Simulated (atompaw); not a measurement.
**How hard is this silver (Ag) PAW (atompaw) potential?**

- Element: Ag
- Generator: atompaw 4.2.0.5
- Type: PAW
- Functional: PBEsol
- Relativity: scalar-relativistic
- Frozen core: [Kr]
- Valence charge: 11
- Reference configuration: 4d9 5s2 5p0
- Partial waves: 5s (bound): rc 2.30 bohr; 5s channel at 3.35 Ry: rc 2.30 bohr; 5p (bound, empty): rc 2.55 bohr; 5p channel at 2.55 Ry: rc 2.75 bohr; 4d (bound): rc 1.85 bohr; 4d channel at 4.55 Ry: rc 1.85 bohr; 4f channel at 0.1 Ry: rc 2.75 bohr; 4f channel at 2.3 Ry: rc 2.75 bohr
- Local potential: ultrasoft scheme with l = 4 at 0.5 Ry, radius 2.60 bohr
- Core correction: smooth core density matched at 1.75 bohr
- Augmentation charge: sinc compensation charge, radius 2.05 bohr; PAW radius 2.75 bohr; waves and projectors: custom rrkj vanderbiltortho

The pseudo-atom Hamiltonian at the reference potential is diagonalised in spherical Bessel functions j_l(qr) that vanish at 20 bohr, with q² up to the cutoff. All-electron valence levels (Ry): 5s -0.4111, 5p -0.0877, 4d -0.7871.

Question: How do the lowest levels (Ry) of each channel move with the cutoff, and are there ghosts?

Answer:

```
cutoff (Ry)     s #1     p #1    p #2     d #1    d #2    f #1  Σ f·Δε (mRy)
          8  -0.4109  -0.0876  0.0501   0.0610  0.1406  0.1124        7632.6
         15  -0.4111  -0.0876  0.0501  -0.3708  0.0645  0.1124        3746.4
         21  -0.4111  -0.0876  0.0501  -0.7463  0.0637  0.1124         367.2
         35  -0.4111  -0.0877  0.0501  -0.7863  0.0636  0.1124           6.5
         45  -0.4111  -0.0877  0.0501  -0.7867  0.0636  0.1124           2.9
         60  -0.4111  -0.0877  0.0501  -0.7870  0.0636  0.1124           0.6
        400  -0.4111  -0.0877  0.0501  -0.7871  0.0636  0.1124           0.0
```

Result: no extra level below or beside the all-electron valence levels (s, p, d, f tested); 10 mRy is reached at 35 Ry and 1 mRy at 50 Ry.

Timing: the atompaw run behind this took 5 s on one thread (processor not recorded).
